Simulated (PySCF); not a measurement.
F3Ga, charge +1, doublet, geometry from GFN2-xTB (such geometries of metal compounds can be far from the true shape) (a state made from the parent by changing its charge; the spin is typed, not shown lowest).

PySCF was given this input:
```python
from pyscf import gto, scf, dft

mol = gto.Mole()
mol.atom = '''
    Ga   -0.000030   -0.011980    0.005142
    F    -1.554950   -0.934156    0.039011
    F     0.004128    1.653790   -0.709779
    F     1.550925   -0.678370    0.653059
'''
mol.basis = 'sto-3g'
mol.charge = 1
mol.spin = 1
mol.verbose = 4
mol.build()

mf = dft.UKS(mol)
mf.xc = 'b3lyp'
mf.grids.atom_grid = (99, 590)
mf.grids.prune = None
mf.kernel()
```

### Question
What does this run give for the nuclear repulsion energy, HOMO energy, total energy, Mulliken (on the basis functions themselves) charges in atom order?

### Answer

* **nuclear repulsion energy**: 285.7904 Eh
* **HOMO energy**: -14.12 eV
* **total energy**: -2197.1357 Eh
* **Mulliken (on the basis functions themselves) charges in atom order**: Ga1 1.01, F2 0.00, F3 -0.01, F4 0.00

These values belong to the state on which the SCF converged, which isn't shown to be the lowest.
